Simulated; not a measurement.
C3H9Si+, SMILES `C[Si+](C)C`, 13 atoms. The species carries charge 1 and has multiplicity 1. Hardware: A = 2 threads of a server CPU on a shared host; B = 2 threads of an AMD EPYC 7R13 on a shared host and a share of an NVIDIA H100 80 GB. Correlated methods freeze the cores.

Q: Give the basis size and wall time and peak host memory of each of these runs. RKS B2PLYP (frozen core)/def2-TZVPP energy [A]; RHF-CCSD(T)/cc-pV(D+d)Z energy [A]; RKS PBE0-D4/def2-TZVP relaxation (5 steps) [A]; RKS B3LYP-D4/def2-TZVPP energy and forces [A]; RKS PBE0-D4/def2-QZVPP energy [B]; RHF-CCSD(T)/def2-SVP energy [A]; RHF-CCSD(T)/cc-pV(Q+d)Z energy [B]; RKS PBE0-D4/def2-TZVPP energy [A]; RKS ωB97M-V/def2-SVP energy [A]; RKS r2SCAN-D4/def2-TZVPP energy and forces [A]; RKS ωB97M-V/def2-QZVPP energy [B]; RKS PBE0-D4/def2-SVP energy [A]. (Best estimate.)

A: the program gave: Other jobs shared the machine, so times are rough.

```
                              level                       job  functions  wall time  peak host memory (GiB)
               RKS PBE0-D4/def2-SVP                energy [A]        105        4 s                    0.24
             RKS ωB97M-V/def2-QZVPP                energy [B]        511      7.5 s                     1.1
             RKS PBE0-D4/def2-TZVPP                energy [A]        261      8.5 s                     0.6
               RKS ωB97M-V/def2-SVP                energy [A]        105      8.5 s                    0.32
             RKS PBE0-D4/def2-QZVPP                energy [B]        511        9 s                     1.1
               RHF-CCSD(T)/def2-SVP                energy [A]        105       11 s                    0.49
            RHF-CCSD(T)/cc-pV(D+d)Z                energy [A]        110       11 s                    0.53
           RKS r2SCAN-D4/def2-TZVPP     energy and forces [A]        261       13 s                    0.37
            RKS B3LYP-D4/def2-TZVPP     energy and forces [A]        261       13 s                    0.73
RKS B2PLYP (frozen core)/def2-TZVPP                energy [A]        261       16 s                    0.66
            RHF-CCSD(T)/cc-pV(Q+d)Z                energy [B]        499       17 s                     2.7
              RKS PBE0-D4/def2-TZVP  relaxation (5 steps) [A]        184       45 s                    0.46
```

B3LYP here is the variant with VWN-RPA as its local correlation; programs differ in this.
